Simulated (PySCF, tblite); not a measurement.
Isomers of C4H9FSi. All values are computed: GFN2-xTB (tblite) harmonic vibrations without scaling, gas phase. This tight-binding method is rough: wavenumbers can miss measured ones by several per cent, in bad cases by 10 to 20. Modes of hydrogen on silicon can be 10 to 20 % off. One conformer each.

Electronic energies: PBE0/pcSseg-1 single points on the GFN2-xTB geometries (PySCF, gas phase).

| SMILES | electronic energy, lowest = 0 (kcal/mol) |
| --- | --- |
| C[C@@H]1C[SiH2][C@@H]1F | 67.0 |
| C=CC[Si@H](C)F | 14.7 |
| F[SiH]1CCCC1 | 0.0 |
| C=C(F)CC[SiH3] | 66.7 |
| C[C@@H]1[SiH2]C[C@@H]1F | 61.3 |
| F[C@H]1CC[SiH2]C1 | 43.0 |

**Question.** How do GFN2-xTB zero-point energies change the relative energies?

**Answer.** 
| SMILES | ZPE (kcal/mol) | of it from modes above 1550 cm⁻¹ | electronic (kcal/mol) | with ZPE, lowest = 0 (kcal/mol) | lowest mode (cm⁻¹) | rings |
| --- | --- | --- | --- | --- | --- | --- |
| F[SiH]1CCCC1 | 76.6 | 37.5 | 0.0 | 0.0 | 87 | 1 |
| C=CC[Si@H](C)F | 73.2 | 40.5 | 14.7 | 11.3 | 39 | 0 |
| F[C@H]1CC[SiH2]C1 | 74.5 | 36.3 | 43.0 | 40.8 | 101 | 1 |
| C[C@@H]1[SiH2]C[C@@H]1F | 73.7 | 36.6 | 61.3 | 58.4 | 77 | 1 |
| C=C(F)CC[SiH3] | 70.8 | 38.3 | 66.7 | 60.9 | 56 | 0 |
| C[C@@H]1C[SiH2][C@@H]1F | 73.6 | 36.5 | 67.0 | 64.0 | 73 | 1 |

The zero-point energies span 5.8 kcal/mol, from `C=C(F)CC[SiH3]` to `F[SiH]1CCCC1`. The order is unchanged.

**Question.** And how do the electronic energies of GFN2-xTB itself compare?

**Answer.** `F[SiH]1CCCC1` 0.0; `C=CC[Si@H](C)F` 24.3; `F[C@H]1CC[SiH2]C1` 37.1; `C[C@@H]1[SiH2]C[C@@H]1F` 52.5; `C=C(F)CC[SiH3]` 57.0; `C[C@@H]1C[SiH2][C@@H]1F` 54.2 kcal/mol, lowest = 0. Against the energies above, taken from the same isomer `F[SiH]1CCCC1`, the largest difference is 12.8 kcal/mol.

**Question.** What do entropy and thermal enthalpy add at 298.15 K and 1 bar (rigid rotor, harmonic oscillator, one conformer each)?

**Answer.** 
| SMILES | point group | symmetry number | S (cal/(mol K)) | H − H(0) (kcal/mol) | ZPE + H − H(0) − TS (kcal/mol) |
| --- | --- | --- | --- | --- | --- |
| F[SiH]1CCCC1 | C1 | 1 | 81.3 | 4.89 | 57.3 |
| C=CC[Si@H](C)F | C1 | 1 | 93.7 | 6.22 | 51.5 |
| F[C@H]1CC[SiH2]C1 | C1 | 1 | 80.5 | 4.83 | 55.3 |
| C[C@@H]1[SiH2]C[C@@H]1F | C1 | 1 | 82.9 | 5.19 | 54.2 |
| C=C(F)CC[SiH3] | C1 | 1 | 90.3 | 5.87 | 49.8 |
| C[C@@H]1C[SiH2][C@@H]1F | C1 | 1 | 83.0 | 5.20 | 54.1 |

Wall-clock times with 15 atoms in the input, where recorded: PBE0/pcSseg-1 NMR shielding in PySCF (6 runs), 10 to 32 s each. They ran on one thread of Arm Neoverse N1 or Arm Neoverse V1 (where recorded). The times give a sense of scale. Some hosts were shared, so the times are rough.
